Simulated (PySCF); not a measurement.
Isomers of C6H11PS, one GFN2-xTB conformer each. Single-point energies are computed at PBE0/pcSseg-1 (PySCF, gas phase, no added dispersion term), electronic only.

Problem. Rank them by PBE0/pcSseg-1 energy, lowest first (kcal/mol).
A. `[CH2:1]=[CH:2][P:3]1[CH2:4][CH2:5][S:6][CH2:7][CH2:8]1` with C1–C2–P3–C4 -133°, C2–P3–C4–C5 166°, P3–C4–C5–S6 -72°, C4–C5–S6–C7 63°, C5–S6–C7–C8 -63°
B. `[CH2:1]=[C:2]([CH3:3])[P@H:4](=[S:5])[CH:6]1[CH2:7][CH2:8]1` with C1–C2–P4–S5 5°, C2–P4–C6–C7 88°
C. `[CH3:1][CH2:2][C@@H:3]([CH3:4])[P:5]1(=[S:6])[CH:7]=[CH:8]1` with C1–C2–C3–C4 -178°, C2–C3–P5–S6 -53°
D. `[CH3:1][CH2:2][C:3]1=[C:4]([CH3:5])[P@@:6]1([CH3:7])=[S:8]` with C1–C2–C3–C4 138°
E. `[CH3:1][C:2]#[C:3][P@H:4](=[S:5])[CH:6]([CH3:7])[CH3:8]` with C3–P4–C6–C7 -169°
F. `[CH2:1]=[C:2]([CH3:3])[PH:4](=[S:5])[C:6](=[CH2:7])[CH3:8]` with C1–C2–P4–S5 13°, C2–P4–C6–C7 39°

Solution. A (0.0), F (1.3), D (1.9), B (2.2), E (9.5), C (17.1).

As drawn, the highest has a three-membered ring, which the lowest lacks. Neighbours under 2.5 kcal/mol apart (C=CP1CCSCC1 and C=C(C)[PH](=S)C(=C)C; C=C(C)[PH](=S)C(=C)C and CCC1=C(C)[P@@]1(C)=S; CCC1=C(C)[P@@]1(C)=S and C=C(C)[P@H](=S)C1CC1) can change places with a better method, another conformer or zero-point energy. GFN2-xTB itself gives, in the same order: 10.7, 3.5, 17.4, 0.0, 4.2, 28.4. GFN2-xTB puts C=C(C)[P@H](=S)C1CC1 lowest instead; measured from each level's own lowest isomer, the values differ by up to 15.5 kcal/mol (CCC1=C(C)[P@@]1(C)=S: 17.4 against 1.9).

Problem. Which frontier levels, dipoles and rotational constants go with these structures?

Solution. 
```
               SMILES  HOMO (eV, PBE0/pcSseg-1)  LUMO (eV)  dipole (D)       A, B, C (MHz)
          C=CP1CCSCC1                     -6.36      -0.20        1.05  2838, 957.1, 818.6
 C=C(C)[PH](=S)C(=C)C                     -6.40      -0.73        4.66   1563, 1324, 881.3
 CCC1=C(C)[P@@]1(C)=S                     -6.09      -0.25        5.26   1588, 1022, 844.6
 C=C(C)[P@H](=S)C1CC1                     -6.62      -0.58        4.56   1784, 1253, 877.2
   CC#C[P@H](=S)C(C)C                     -6.52      -0.23        4.87  1916, 868.3, 694.6
CC[C@@H](C)P1(=S)C=C1                     -6.43      -0.89        4.32    1626, 1192, 1109
```

Run times: 6 timed runs behind this (PBE0/pcSseg-1 NMR shielding; inputs of 19 atoms) took 34 to 99 s of wall time each (median 48 s), on one thread of Arm Neoverse V1 (where recorded). Some hosts were shared with other jobs.
